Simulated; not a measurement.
Consider the formal exchange of groups at a C–O bond: `CC[O][GeH]([F])[F]` + `[NH2][AlH][NH2]` → `C[CH2][Al]([NH2])[NH2]` + `[OH][GeH]([F])[F]`.

Calculated with an electronic-structure code (gas phase, PBE0-D4/def2-TZVP geometries, no zero-point term in ΔE). CBS: MP2 limit from def2 TZ/QZ plus the TZ coupled-cluster correction, frozen cores. This one scheme is used for every species. Functionals use def2-TZVPP. For Ge outer-core shells are correlated without core-valence functions, which leaves a few kJ/mol of doubt a bond. Scalar relativity is left out up to krypton. One conformer a species, not always the lowest.

| species | PBE-D4 energy (Eh) |
| --- | --- |
| `CC[O][GeH]([F])[F]` | -2431.29914 |
| `[NH2][AlH][NH2]` | -354.79715 |
| `C[CH2][Al]([NH2])[NH2]` | -433.35406 |
| `[OH][GeH]([F])[F]` | -2352.76996 |

Q: Work out ΔE.

A: ΔE = (-433.35406) + (-2352.76996) − (-2431.29914) − (-354.79715) = -0.02773 Eh = -72.8 kJ/mol. CCSD(T)/CBS gives -73.3 kJ/mol.

Largest T1 diagnostic among the species: 0.012.

At CCSD(T), def2-SVP lies +19.4 kJ/mol from the extrapolated value and def2-TZVPP +3.1 kJ/mol. In def2-TZVPP, CCSD(T) changes the Hartree–Fock value by −15.9 kJ/mol (the triples alone add −1.1 kJ/mol) and MP2 changes it by −22.5 kJ/mol.

Wall times of runs on species here: PBE0-D4/def2-TZVP vibrational analysis (4 runs), 34 s to 2.7 min each. They ran on 2 to 4 threads of AMD EPYC 7R13 or Intel Xeon Platinum 8259CL (where recorded), plus one NVIDIA H100 GPU for one of the runs. Some shared hosts and GPUs; development build.
